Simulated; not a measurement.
Bk57+, 40 electrons, occupied as [Kr] 4d4 (the NIST ground configuration).

Calculated with a radial shooting solver on a logarithmic mesh with Libxc functionals: non-relativistic Kohn-Sham, TPSS, spin-polarised, spherical densities, point nucleus; open shells are filled with parallel spins first (spin-orbit coupling, left out, can overturn this in heavy ions); meta-GGA in the generalised Kohn-Sham scheme; relativity is left out, which matters for an element this heavy.

Energy parts (eV):
| part | energy |
|---|---|
| total | -723549.10 |
| kinetic | 723485.59 |
| electron-nucleus | -1575699.36 |
| Hartree | 138051.60 |
| exchange-correlation | -9386.94 |

Orbitals (lengths in bohr, moments of r in powers of bohr; r(max) is where P^2 peaks):
| orbital | occ. | eigenvalue (eV) | r(max) | <r^2> |
|---|---|---|---|---|
| 1s up | 1 | -115318.9 | 0.01035 | 0.0003242 |
| 1s down | 1 | -115319.0 | 0.01035 | 0.0003242 |
| 2s up | 1 | -22789.05 | 0.05588 | 0.004950 |
| 2s down | 1 | -22781.70 | 0.05587 | 0.004949 |
| 2p up | 3 | -22184.46 | 0.04323 | 0.003631 |
| 2p down | 3 | -22178.99 | 0.04322 | 0.003630 |
| 3s up | 1 | -8034.893 | 0.1493 | 0.02867 |
| 3s down | 1 | -8032.144 | 0.1493 | 0.02862 |
| 3p up | 3 | -7748.824 | 0.1397 | 0.02602 |
| 3p down | 3 | -7745.733 | 0.1397 | 0.02598 |
| 3d up | 5 | -7226.735 | 0.1086 | 0.01950 |
| 3d down | 5 | -7220.927 | 0.1086 | 0.01949 |
| 4s up | 1 | -3900.116 | 0.3061 | 0.1066 |
| 4s down | 1 | -3884.192 | 0.3062 | 0.1069 |
| 4p up | 3 | -3766.937 | 0.3004 | 0.1039 |
| 4p down | 3 | -3750.612 | 0.3006 | 0.1042 |
| 4d up | 4 | -3531.004 | 0.2831 | 0.09579 |
| 4d down | 0 | -3514.009 | 0.2832 | 0.09606 |
| 5s up | 0 | -2293.104 | 0.5342 | 0.2959 |
| 5s down | 0 | -2286.902 | 0.5351 | 0.2970 |
| 5p up | 0 | -2226.486 | 0.5336 | 0.2961 |
| 5p down | 0 | -2220.263 | 0.5346 | 0.2972 |

The highest occupied level is 4d up at -3531.0 eV. The density falls to 0.001 e/bohr^3 at r = 0.81 bohr. For comparison, the ionisation energy in NIST's Atomic Spectra Database is 3630 eV (theoretical). In exact Kohn-Sham theory the highest level is minus the ionisation energy, but local and semilocal functionals leave it too shallow, through self-interaction and a potential that decays too fast; potentials with the right tail come closer. Summed over all electrons, <r^2> = 1.661 bohr^2, which gives a Langevin (diamagnetic) susceptibility term of -1.32 x 10^-6 cm^3/mol. Virial ratio -V/T = 2.00009.

Timing: the run behind this took 0.17 s (wall time) on one thread (processor not recorded).
